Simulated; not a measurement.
Relaxation path of Li(OH) (intended: SMILES [Li][OH]) (bond O2-H3 stretched by 1.4 A). Calculation: Hartree-Fock/def2-TZVP, restricted.

SMILES: [Li][OH]
```xyz
3

Li    -1.1108    -1.0444    -0.9559
O     -0.1618    -0.1733    -0.1408
H      1.2726     1.2177     1.0968
```
Charge 0, spin multiplicity 1.

Energy above the end point at the optimiser's evaluations (trial steps that it rejected included):

```
evaluation  kcal/mol
----------  --------
1             187.30
2             156.88
3             117.66
4              67.49
5              13.95
6              25.95
7               2.87
8               0.41
9               0.01
10              0.00
11              0.00
```

Distances along the way (Å):

```
evaluation  O2–H3  Li1–O2
----------  -----  ------
1            2.35    1.52
3            1.71    1.63
5            1.05    1.76
7            0.98    1.66
9            0.93    1.58
11           0.93    1.57
```

Outcome: the intended bonds are there; minimum (C∞v).
